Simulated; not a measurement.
Reactions of C2H7BS2, SMILES `CCB(S)S`.

Calculated with an electronic-structure code (gas phase, PBE0-D4/def2-TZVP geometries, no zero-point term in ΔE). CBS: MP2 limit from def2 TZ/QZ plus the TZ coupled-cluster correction, frozen cores. This one scheme is used for every species. For Br, Ge outer-core shells are correlated without core-valence functions, which leaves a few kJ/mol of doubt a bond. Scalar relativity is left out up to krypton. One conformer a species, not always the lowest.

(1) Order these by ΔE at CCSD(T)/CBS, lowest first. (Estimate.)
A. `CCB(S)S` + `C[O][Ge][F]` → `COB(S)S` + `C[CH2][Ge][F]`
B. `CCB(S)S` + H₂O → `CCO` + `SBS`
C. `CCB(S)S` + `CCC#CCCC` → `SBS` + `CCCC#CCCCC`
D. `CCB(S)S` + `N[SiH3]` → `NB(S)S` + `CC[SiH3]`
E. `CCB(S)S` + HCl → `CCB(S)Cl` + H₂S
F. `CCB(S)S` + HBr → `CCBr` + `SBS`
G. `CCB(S)S` + `[SiH]Br` → `CCBS` + `S[Si]Br`

Largest T1 diagnostic: 0.015, for `C[O][Ge][F]`.

Answers

(1) G (-51.4 kJ/mol), D (-40.0 kJ/mol), E (-14.1 kJ/mol), A (+15.0 kJ/mol), C (+31.6 kJ/mol), F (+42.5 kJ/mol), B (+83.7 kJ/mol).

Wall times of runs on species here: PBE0-D4/def2-TZVP vibrational analysis (17 runs), 0.8 s to 4.3 min each. They ran on 2 to 4 threads of various AMD EPYC and Arm Neoverse processors (where recorded). Some shared hosts; development build.
